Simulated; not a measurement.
C2H7BSSi (`[SiH3]CBC=S`). Total charge 0; spin multiplicity 1.

| atom | x (Å) | y (Å) | z (Å) |
| --- | --- | --- | --- |
| Si1 | -1.546 | 0.362 | 0.598 |
| C2 | 0.028 | -0.676 | 0.708 |
| B3 | 0.791 | -0.651 | -0.641 |
| C4 | 1.864 | 0.404 | -0.963 |
| S5 | 1.069 | 1.626 | -1.668 |
| H6 | -2.377 | 0.095 | 1.805 |
| H7 | -1.224 | 1.810 | 0.563 |
| H8 | -2.333 | 0.000 | -0.609 |
| H9 | 0.598 | -0.286 | 1.558 |
| H10 | -0.319 | -1.688 | 0.938 |
| H11 | 0.510 | -1.427 | -1.511 |
| H12 | 2.939 | 0.432 | -0.778 |

List the harmonic frequencies (cm⁻¹, unscaled) at PBE0-D4/def2-TZVP. (An estimate is asked.)

The calculation gave: 66, 93, 124, 173, 243, 317, 537, 598, 646, 733, 795, 846, 918, 937, 944, 953, 984, 1033, 1053, 1071, 1182, 1278, 1420, 2207, 2235, 2242, 2597, 3054, 3116, 3117.

Is this a minimum?

Yes, all 30 modes are real.

Give the ideal-gas thermochemistry at 298.15 K and 1 bar (rigid rotor, harmonic oscillator; point group C1, symmetry number 1).

Zero-point energy 212.4 kJ/mol; H(298) − E = 235.0 kJ/mol; entropy 362.8 J/(mol·K), of which translation 166.5, rotation 115.2, vibration 81.1; G(298) − E = 126.8 kJ/mol. Modes under 100 cm⁻¹ are hindered rotations or soft bends, so the harmonic entropy is rough.

Wall-clock times of runs on this molecule (12 atoms): PBE0-D4/def2-TZVP relaxation, 26 s; PBE0-D4/def2-TZVP vibrational analysis, 1.7 min. They ran on 4 threads of Intel Xeon 6975P-C. The hosts were shared, so the times are rough. The program was a development build.
